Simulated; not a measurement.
Fm12+, configuration [Hg] 5f6 6p2 (the NIST ground configuration). Calculated with a radial shooting solver on a logarithmic mesh with Libxc functionals: Dirac Kohn-Sham, BLYP, spin-unpolarised, spherical densities, point nucleus; open shells fill j = l - 1/2 first.

Unscreened Slater integrals over Kohn-Sham orbitals (eV). Large and small components are both included. Empty in this configuration: 5f7/2.

| integral | value |
|---|---|
| F0(5f5/2,5f5/2) | 27.760 |
| F2(5f5/2,5f5/2) | 14.340 |
| F4(5f5/2,5f5/2) | 9.6013 |
| F0(5f5/2,6p1/2) | 22.882 |
| G2(5f5/2,6p1/2) | 6.4535 |
| F0(5f5/2,6s1/2) | 23.841 |
| G3(5f5/2,6s1/2) | 6.5052 |
| F0(5f5/2,5d5/2) | 30.110 |
| F2(5f5/2,5d5/2) | 15.367 |
| F4(5f5/2,5d5/2) | 10.277 |
| G1(5f5/2,5d5/2) | 19.000 |
| G3(5f5/2,5d5/2) | 11.962 |
| G5(5f5/2,5d5/2) | 8.6235 |
| F0(5f5/2,5f7/2) | 27.546 |
| F2(5f5/2,5f7/2) | 14.234 |
| F4(5f5/2,5f7/2) | 9.5304 |
| G2(5f5/2,5f7/2) | 14.207 |
| G4(5f5/2,5f7/2) | 9.5149 |
| G6(5f5/2,5f7/2) | 7.0811 |
| F0(6p1/2,6p1/2) | 20.482 |
| F0(6p1/2,6s1/2) | 21.070 |
| G1(6p1/2,6s1/2) | 14.683 |
| F0(6p1/2,5d5/2) | 23.960 |
| G3(6p1/2,5d5/2) | 3.4647 |
| F0(6p1/2,5f7/2) | 22.782 |
| G4(6p1/2,5f7/2) | 5.1336 |
| F0(6s1/2,6s1/2) | 21.735 |
| F0(6s1/2,5d5/2) | 25.084 |
| G2(6s1/2,5d5/2) | 4.6868 |
| F0(6s1/2,5f7/2) | 23.726 |
| G3(6s1/2,5f7/2) | 6.6744 |
| F0(5d5/2,5d5/2) | 33.269 |
| F2(5d5/2,5d5/2) | 17.639 |
| F4(5d5/2,5d5/2) | 12.089 |
| F0(5d5/2,5f7/2) | 29.828 |
| F2(5d5/2,5f7/2) | 15.160 |
| F4(5d5/2,5f7/2) | 10.116 |
| G1(5d5/2,5f7/2) | 18.692 |
| G3(5d5/2,5f7/2) | 11.756 |
| G5(5d5/2,5f7/2) | 8.4738 |
| F0(5f7/2,5f7/2) | 27.338 |
| F2(5f7/2,5f7/2) | 14.139 |
| F4(5f7/2,5f7/2) | 9.4684 |
| F6(5f7/2,5f7/2) | 7.0465 |

Cost: the run behind this needed 0.27 s on one thread (processor not recorded).
